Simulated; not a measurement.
Reactions of ClGeH3S, SMILES `[SH][GeH2][Cl]`.

Calculated with an electronic-structure code (gas phase, PBE0-D4/def2-TZVP geometries, no zero-point term in ΔE). CCSD(T)/CBS is the MP2 limit (def2-TZVPP, def2-QZVPP) plus CCSD(T) − MP2 in def2-TZVPP, frozen cores. This one scheme is used for every species, atoms too. DFT in def2-TZVPP. No spin–orbit coupling; open shells (•) take unrestricted orbitals. Spin–orbit coupling would lower the free atoms: a little for F. For Ge outer-core shells are correlated without core-valence functions, so the limit isn't a true one: a few kJ/mol of doubt a bond, and 10 to 20 or more in all where bonds break to atoms. Scalar relativity is left out up to krypton. One conformer a species, not always the lowest.

```csv
reaction,CCSD/CBS(def2) (kcal/mol),HF/CBS(def2) (kcal/mol),ωB97X-V (kcal/mol),CCSD(T)/CBS(def2) (kcal/mol)
`[SH][GeH2][Cl]` + `C[Si](C)(O)P` → `[PH2][GeH2][SH]` + `C[Si](C)(O)Cl`,-13.3,-12.6,-12.5,-13.3
`[SH][GeH2][Cl]` + `C#C` → `C#[C][GeH2][Cl]` + H₂S,7.5,7.1,7.8,7.6
`[SH][GeH2][Cl]` + `F[C](F)F`• → `[SH][GeH][Cl]`• + `FC(F)F`,-26.3,-21.3,-25.5,-26.8
`[SH][GeH2][Cl]` + `NC(=O)CO` → `N[C](=O)[GeH2][Cl]` + `OCS`,25.1,28.8,24.9,24.3
`[SH][GeH2][Cl]` + H• → `[SH][GeH][Cl]`• + H₂,-22.3,-16.3,-21.5,-22.4
`[SH][GeH2][Cl]` + `CC(C)C#N` → `N#[C][GeH2][SH]` + `CC(C)Cl`,23.3,26.3,24.0,22.7
`[SH][GeH2][Cl]` + F• → `[SH][GeH][Cl]`• + H–F,-52.9,-29.3,-51.6,-54.8
```

Largest T1 diagnostic: 0.014, for `F[C](F)F`•.

Wall times of runs on species here (2 to 14 atoms): PBE0-D4/def2-TZVPP single point (18 runs), 0.05 to 8.5 s each; CCSD(T)/def2-QZVPP single point (5 runs), 0.15 to 44 s each; MP2/def2-QZVPP single point (13 runs), 6.5 to 35 s each; PBE0-D4/def2-TZVP vibrational analysis (16 runs), 0.15 s to 3.8 min each. They ran on 2 to 4 threads of various Arm Neoverse and Intel Xeon processors (where recorded). Some hosts were shared, so the times are rough. The program was a development build.
